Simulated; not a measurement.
`[CH3][Hf]([NH2])([NH2])[NH2]` + `N[CH]([SiH3])[SnH3]` → `[NH2][Hf]([NH2])([NH2])[NH2]` + `C[CH]([SiH3])[SnH3]`  (redistribution)

Gas-phase electronic energies from the program, PBE0-D4/def2-TZVP geometries. CCSD(T)/CBS is the MP2 limit (def2-TZVPP, def2-QZVPP) plus CCSD(T) − MP2 in def2-TZVPP, frozen cores. DFT in def2-TZVPP. B3LYP here is the variant with VWN-RPA as its local correlation; programs differ in this. def2 core potentials past Kr. For Hf, Sn outer-core shells are correlated without core-valence functions, which leaves a few kJ/mol of doubt a bond. Each species was taken in one conformer, which may not be the lowest.

| level | ΔE (kJ/mol) |
| --- | --- |
| ωB97M-V | -149.1 |
| B2PLYP | -151.7 |
| B3LYP | -146.0 |
| CCSD/def2-TZVPP | -153.9 |

Q: What does CCSD(T)/CBS give? (Best estimate.)

A: The calculation gave: -154.5 kJ/mol. The listed levels differ from it by 5.4, 2.8, 8.5, 0.6 kJ/mol.

Largest T1 diagnostic among the species: 0.014.

From PBE to PBE0 (25 % exact exchange), in def2-TZVPP and without D4, ΔE moves by −4.9 kJ/mol.

CCSD(T)/CBS has its own doubt, a few kJ/mol and more with outer-core shells, so smaller differences from it don't rank the levels.

Wall-clock times of runs on species here: PBE0-D4/def2-TZVP vibrational analysis (3 runs), 78 s to 3.7 min each. They ran on 2 to 4 threads of Arm Neoverse V2 (where recorded), plus one NVIDIA H100 GPU for one of the runs. Some shared hosts and GPUs; development build.
